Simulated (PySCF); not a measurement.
Gas-phase reaction: 3 SnF₂ + Sn(CH₃)₄ + 3 H₂ = 4 SnH₄ + 2 C₂HF₃

Energies from PySCF, thermal terms from the rigid-rotor harmonic-oscillator model, ideal gas at 1 bar. † marks an energy on the PBE0/def2-TZVP geometry and frequencies; other levels use their own. MP2 freezes the core. All species are closed-shell singlets. B3LYP is the form with VWN-RPA correlation. Sn: scalar-relativistic def2 core potential, no spin-orbit coupling. MP2 isn't extrapolated to the basis-set limit; its ΔH°(298 K) is 1069.8 kJ in def2-SVP and 1265.8 kJ in def2-TZVPP. The harmonic model lacks anharmonicity and excited electronic states, which grow with temperature; levels with a mode under 35 cm⁻¹ are left out. Internal rotation in Sn(CH₃)₄ is treated as a harmonic vibration of one conformer, which makes the entropy rough.

| level | ΔE electronic, kJ | ΔH°(298 K), kJ | ΔS°(298 K), J/K | ΔG°(1200 K), kJ |
|---|---|---|---|---|
| B3LYP/def2-TZVP† | 1257 | 1184 | -151 | 1381 |
| MP2/def2-SVP† | 1142 | 1070 | -151 | 1267 |
| MP2/def2-TZVPP† | 1338 | 1266 | -151 | 1463 |
| PBE/def2-SVP | 1035 | 960 | -154 | 1158 |
| r2SCAN/def2-TZVP† | 1234 | 1162 | -151 | 1358 |
| ωB97M-V/def2-TZVP† | 1211 | 1139 | -151 | 1335 |
ΔH° is lowest at PBE/def2-SVP and highest at MP2/def2-TZVPP†. No reference value is set beside these.
